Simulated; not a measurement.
The numbers below are computed, except where a source is named.
Problem. Successive ionisation energies (eV) of one element, from differences of total energies of ions in their ground configurations, starting at charge 44: 2226.0, 2303.9, 2382.7, 2462.3, 2542.8, 2624.1, 2706.2, 3093.8, 3169.0, 3244.4, 3320.2, 3396.0, 3492.0, 3570.2, 3648.7, 3727.4, 3806.3, 4109.3, 4183.5, 4256.8, 4351.6, 4427.0. Level of theory: non-relativistic Kohn-Sham, PBE, spin-polarised, spherical densities, point nucleus; open shells are filled with parallel spins first (spin-orbit coupling, left out, can overturn this in heavy ions); relativity is left out, which matters for an element this heavy (a radial shooting solver on a logarithmic mesh with Libxc functionals). Which element is it?

Solution. Berkelium (Z = 97). The first species listed is Bk44+ in [Kr] 4d10 4f7, the last Bk65+ in [Ar] 3d10 4s2 4p2.

Timing: 23 timed runs behind this took 0.13 to 0.18 s of wall time each (median 0.16 s), on one thread (processor not recorded).
